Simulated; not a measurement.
C3H7ClSi, SMILES C(/Cl)=C\[SiH2]C.

Coordinates come from a ωB97X-D3(BJ)/def2-SVP optimisation. The structure was generated by enumeration; whether it is a known compound was not checked. One conformer was computed; it need not be the lowest.

Two levels are set side by side: PBE/def2-TZVPD and CAM-B3LYP/def2-TZVPD. Energy differences of separate SCF runs at the same geometry; the states with an electron removed or added have multiplicity 2 and 2. Differences are taken from unrounded values.

| quantity | CAM-B3LYP | PBE | PBE minus CAM-B3LYP |
|---|---|---|---|
| vertical ionisation energy (eV) | 9.63 | 9.22 | -0.41 |
| vertical singlet–triplet gap (eV) | 3.98 | 3.97 | -0.01 |
